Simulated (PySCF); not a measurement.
The multiplicity was assumed; other spin states weren't computed.

Z-matrix (Å, degrees):
```
V
O 1 1.5356
N 1 2.1486 2 102.64
H 3 1.0279 1 115.90 2 -85.56
H 3 1.0287 4 104.54 1 131.29
H 3 1.0299 4 103.84 5 110.03
N 1 2.1487 2 102.64 3 -180.00
H 7 1.0279 1 115.90 2 -85.63
H 7 1.0287 8 104.54 1 131.29
H 7 1.0299 8 103.84 9 110.02
N 1 2.1492 2 101.33 3 -90.21
H 11 1.0281 1 114.41 2 -74.12
H 11 1.0289 12 104.76 10 123.57
H 11 1.0294 12 103.58 13 110.06
N 1 2.1492 2 101.33 11 180.00
H 15 1.0281 1 114.41 2 -74.11
H 15 1.0289 16 104.76 6 123.55
H 15 1.0294 16 103.58 17 110.07
```
Charge +2, spin multiplicity 2.

**Question.** What is the computed highest occupied spin orbital, spin population on the central atom (Mulliken) and charge on the central atom (meta-Löwdin) (TPSSh-D3(BJ)/def2-TZVP // r2SCAN-D4/def2-SVP (PySCF 2.14.0))?

**Answer.** 
```json
{
 "highest_occupied_spin_orbital": "-15.12 eV",
 "spin population on the central atom (Mulliken)": "1.23",
 "charge on the central atom (meta-Löwdin)": "1.18 e"
}
```
